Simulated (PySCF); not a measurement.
# Dipole moment and polarisability of cis-Hf(NCMe)2Cl4

cis-Hf(NCMe)2Cl4, C4H6Cl4HfN2 (singlet state).
Geometry (PBE0-D3(BJ)/def2-SVP, Å), atoms numbered from 1 in this order:
```xyz
17
C4H6Cl4HfN2 angstrom
Hf    -1.5219    0.0169   -1.5335
N     -1.3447    0.0099    0.8351
C     -1.4092    0.0014    1.9850
C     -1.5023   -0.0121    3.4277
H     -2.5604   -0.0618    3.7230
H     -1.0568    0.9036    3.8416
H     -0.9776   -0.8910    3.8285
Cl    -1.2428    0.0289   -3.8831
N      0.8462    0.0190   -1.3379
C      1.9970    0.0063   -1.3850
C      3.4409   -0.0087   -1.4557
H      3.7538    0.0262   -2.5093
H      3.8291   -0.9287   -0.9959
H      3.8514    0.8652   -0.9302
Cl    -3.8729   -0.0096   -1.2683
Cl    -1.1412    2.3643   -1.1341
Cl    -1.1173   -2.3303   -1.1477
```

Level: CAM-B3LYP/def2-SVPD (PySCF), static field, nuclei fixed, core orbitals frozen in the response. The polarisability tensor in these axes (au):

```
x   166.88  -0.11  -5.34
y    -0.11 146.51  -0.22
z    -5.34  -0.22 166.80
```

Task: Diagonalise the tensor; give its mean and Δα, where Δα² is half the sum of the squared differences of the eigenvalues.

Result: Principal values 146.51, 161.50 and 172.18 au; mean 160.06 au = 23.72 Å³ = 26.39 × 10⁻⁴⁰ C²·m²/J; Δα = 22.34 au (14 % of the mean).

Task: What is the dipole moment, and where does it point?

Result: (8.79, -0.06, 8.90) D, 12.51 D in size, pointing from the negative to the positive side. Measured along this direction, the outermost atoms are Cl8 and Cl15 at the negative end and H7, H14, H6 and H13 at the positive end.

Task: Orientational against electronic polarisability at 400 K (dilute gas, rigid molecules)?

Result: In Gaussian units μ²/3kT = 945.02 Å³ against 23.72 Å³, a ratio of 39.84; the Debye molar polarisation (4π/3)N_A(α + μ²/3kT) is 2443.7 cm³/mol, leaving out the vibrational part.

Task: Directions of the eigenvectors, and the extent of the frame along each?

Result: Largest value along (0.71, 0.00, -0.70), where the nuclei span 8.87 Å; middle along (0.70, -0.02, 0.71), 5.67 Å; least along (0.01, 1.00, 0.01), 4.69 Å. The response follows the extents in order.

Task: What depolarisation ratio follows for Rayleigh scattering of linearly polarised light, taking the static tensor?

Result: ρ = 3Δα²/(45ᾱ² + 4Δα²) = 1497.0/(1152919 + 1996.0) = 0.0013.

Isolated species at its PBE0-D3(BJ)/def2-SVP geometry, gas phase. Atoms past krypton carry effective core potentials; spin–orbit coupling is left out.

The run behind these numbers computed excited states as well. On an Arm Neoverse V1 with one thread, shared host, this took 4.1 min (with the writing of density and orbital grids) and 2.0 GiB of memory at its peak.
